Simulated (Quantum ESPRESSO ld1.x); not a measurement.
The numbers below are computed, except where a source is named.
Species: Po+. Configuration: [Xe] 4f14 5d9 6s1 6p5 (not the ground configuration). Code: ld1.x of Quantum ESPRESSO 7.5. Model: scalar-relativistic Kohn-Sham, LDA (Slater exchange, Perdew-Zunger correlation), spin-polarised, spherical densities, point nucleus; open shells are filled with parallel spins first.

Normalised radial functions P(r) = r R(r), r in bohr:

r         5p down  6s down
0.00271    0.0170   0.0774
0.004242   0.0345   0.0927
0.006692   0.0694   0.0980
0.01056    0.1319   0.0777
0.01653    0.2253   0.0164
0.02607    0.3237  -0.0833
0.04081    0.3166  -0.1502
0.06439    0.0414  -0.0580
0.1016    -0.4032   0.1704
0.159     -0.3235   0.1318
0.2509     0.5026  -0.2554
0.3958     0.4414  -0.0772
0.6195    -0.8518   0.4462
0.9774    -1.1542  -0.0615
1.53      -0.4179  -0.8104
2.414     -0.0428  -0.6246
3.808     -0.0008  -0.1598
5.961     0.0000  -0.0116

5p down: eigenvalue -121.73 eV, 3 radial nodes at r = 0.0672, 0.193, 0.467 bohr, <r> = 0.914 bohr, 90 % of the charge inside 1.31 bohr. 6s down (empty): eigenvalue -27.679 eV, 5 radial nodes at r = 0.0180, 0.0727, 0.187, 0.418, 0.949 bohr, <r> = 1.95 bohr, 90 % of the charge inside 2.80 bohr.

The run behind this needed 2.1 s of wall time on one thread (processor not recorded).
